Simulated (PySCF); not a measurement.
A species of formula C9H13P has this rotational fingerprint, computed with PBE0/pcSseg-1 in PySCF (dipole) on a GFN2-xTB geometry, gas phase:

- Rotational constants: A = 1873, B = 764.5, C = 711.2 MHz
- Dipole components: |μa| = 0.43 D, |μb| = 0.05 D, |μc| = 1.22 D
- Inertial defect: -220.21 u·Å²
- κ: -0.91

Question: Which structure is it? (One computed conformer of each.)
A. `[CH3:1][CH2:2][CH2:3][PH:4][c:5]1[cH:6][cH:7][cH:8][cH:9][cH:10]1` with C1–C2–C3–P4 -178°, C2–C3–P4–C5 -166°, C3–P4–C5–C6 -80°
B. `[CH3:1][c:2]1[cH:3][cH:4][cH:5][p:6][c:7]1[CH:8]([CH3:9])[CH3:10]` with P6–C7–C8–C9 77°
C. `[CH2:1]=[CH:2][c:3]1[cH:4][p:5]([CH2:6][CH3:7])[cH:8][c:9]1[CH3:10]` with C1–C2–C3–C4 23°, C4–P5–C6–C7 -78°
D. `[CH3:1][CH2:2][c:3]1[cH:4][cH:5][c:6]([CH3:7])[p:8][c:9]1[CH3:10]` with C1–C2–C3–C4 -85°
E. `[CH3:1][C:2]#[C:3][P:4]1[CH:5]=[C:6]([CH2:7][CH3:8])[CH2:9][CH2:10]1` with C5–C6–C7–C8 111°, C3–P4–C5–C6 85°, C5–C6–C9–C10 19°, C6–C9–C10–P4 -27°, C3–P4–C10–C9 -74°
F. `[CH3:1][CH2:2][P:3]([CH3:4])[c:5]1[cH:6][cH:7][cH:8][cH:9][cH:10]1` with C1–C2–P3–C4 171°, C2–P3–C5–C6 52°

Answer: F. It is CCP(C)c1ccccc1, a near-prolate asymmetric top, point group C1. The candidates at the same level (rigid rotor, commonest isotopes):

| SMILES | A (MHz) | B (MHz) | C (MHz) | μa (D) | μb (D) | μc (D) | Δ (u·Å²) | point group | rotor |
| --- | --- | --- | --- | --- | --- | --- | --- | --- | --- |
| C=Cc1cp(CC)cc1C | 1752 | 788.0 | 600.3 | 0.19 | 0.15 | 1.28 | -87.90 | C1 | asymmetric top |
| CCCPc1ccccc1 | 2625 | 511.8 | 499.9 | 0.04 | 0.73 | 1.15 | -168.94 | C1 | near-prolate asymmetric top |
| CCc1ccc(C)pc1C | 2023 | 830.1 | 627.2 | 1.12 | 1.29 | 0.20 | -52.80 | C1 | asymmetric top |
| Cc1cccpc1C(C)C | 1627 | 1043 | 729.4 | 0.10 | 1.85 | 0.04 | -102.36 | C1 | asymmetric top |
| CCP(C)c1ccccc1 | 1873 | 764.5 | 711.2 | 0.43 | 0.05 | 1.22 | -220.21 | C1 | near-prolate asymmetric top |
| CC#CP1C=C(CC)CC1 | 1469 | 749.5 | 592.8 | 0.83 | 1.87 | 1.10 | -165.90 | C1 | asymmetric top |

`CCCPc1ccccc1` has A 40 % too high; `Cc1cccpc1C(C)C` has B 36 % too high; `CCc1ccc(C)pc1C` has C 12 % too low; `C=Cc1cp(CC)cc1C` has C 16 % too low; `CC#CP1C=C(CC)CC1` has A 22 % too low. No structure here is proved a minimum.

Timing: 6 timed runs behind this (PBE0/pcSseg-1 NMR shielding; inputs of 23 atoms) needed 49 s to 2.3 min of wall time each (median 74 s), on one thread of various Arm Neoverse processors (where recorded). Some hosts were shared with other jobs.
